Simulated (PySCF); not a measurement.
## Finite-field polarisability of Kr (krypton, neutral)

[Kr], closed-shell 1S. Calculation: PySCF 2.14, in x2c-TZVPPall with one added diffuse shell each of s, p, d type (7s6p5d1f, 57 functions); scalar relativity by spin-free X2C-1e. Frozen: [Ar] 3d10. Energy changes in a uniform field (μhartree):

```json
{"axis": "x", "F (au)": "0.0035", "HF": "-100.342", "MP2": "-102.409", "CCSD": "-102.227", "CCSD(T)": "-102.690"}
{"axis": "x", "F (au)": "0.007", "HF": "-401.456", "MP2": "-409.740", "CCSD": "-409.011", "CCSD(T)": "-410.868"}
```

(1) Derive α along x at CCSD(T) from the two fields.

(2) And the mean polarisability at each level?

Answers

(1) With ΔE = −αF²/2 − γF⁴/24, α = −(16 ΔE(F) − ΔE(2F))/(6F²) = 16.76 bohr³.

(2) HF 16.38, MP2 16.72, CCSD 16.69, CCSD(T) 16.76 bohr³. Reference: 16.78 ± 0.02 bohr³ (recommended; Schwerdtfeger and Nagle, table of static dipole polarizabilities (2023 update)).
